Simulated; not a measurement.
**A rate constant, worked out**

An elementary step of SiH3ClO2, singlet (SiH₃ClO₂ ([OH][SiH]([OH])[Cl]) → SiHClO ([O][SiH][Cl]) + H₂O (still joined by a long Si–O bond); Si–O, O–H broken or loosened, O–H formed or tightened). The start structure is the reactant molecule, and the electronic barrier above it is 2.331 eV by CCSD(T) at an estimated basis limit (MP2 extrapolated from triple and quadruple zeta, plus CCSD(T) − MP2 in triple zeta). Basis: def2-TZVPP and def2-QZVPP; cores frozen in the correlated methods. Extrapolation: Hartree–Fock as exp(−7.88 √X), correlation as X^−2.97. Harmonic wavenumbers at PBE0-D4/def2-TZVP, in cm⁻¹:

Start: 178, 190, 252, 320, 364, 533, 777, 798, 843, 870, 918, 996, 2306, 3917, 3929.

Saddle: 711i, 191, 268, 480, 492, 537, 704, 771, 821, 885, 1165, 1396, 2300, 2334, 3817.

Work out the transition-state-theory rate constant at 400 K from these numbers alone (harmonic vibrations; rotation, path degeneracy and anharmonicity left out), and the Wigner tunnelling factor. Use 1 cm⁻¹ = 1.2398 × 10⁻⁴ eV and k_B = 8.617 × 10⁻⁵ eV/K.

Zero-point energies, half the sums: start 17191/2 cm⁻¹ = 1.0657 eV; saddle, real modes only, 16161/2 cm⁻¹ = 1.0019 eV.
Barrier with zero-point energy: 2.331 + 1.0019 − 1.0657 = 2.2672 eV.
k_BT = 0.03447 eV, so the barrier is 65.77 k_BT.
Vibrational partition functions from the zero-point level, ln q = −Σ ln(1 − exp(−hν/k_BT)): start 3.105, saddle 1.984.
k = (k_BT/h) exp(ln q‡ − ln q) exp(−E0/k_BT), with log₁₀(k_BT/h in s⁻¹) = 12.92: log₁₀ k = 12.92 + (-1.121 − 65.77)/2.3026 = -16.13, so k ≈ 7 × 10^(-17) s⁻¹.
Wigner factor: 1 + (hν‡/k_BT)²/24 = 1 + (2.56)²/24 = 1.27. A change of 1 kcal/mol (0.043 eV) in the barrier would change k by a factor of 3.5 at this temperature.

The T1 diagnostic stays at or below 0.015.

Labels in which every atom is bracketed show which atoms are joined, not bond orders.

For scale, one of the runs: CCSD(T)/def2-TZVPP, 188 basis functions, launched by `dft run in.yaml --threads 2 --pin off --events-out ev --progress --plain --max-ram 4352MiB`. Time: 64 s of wall clock on 2 CPU threads of an Arm Neoverse V2; the host was shared. Peak host memory: 1.9 GiB.
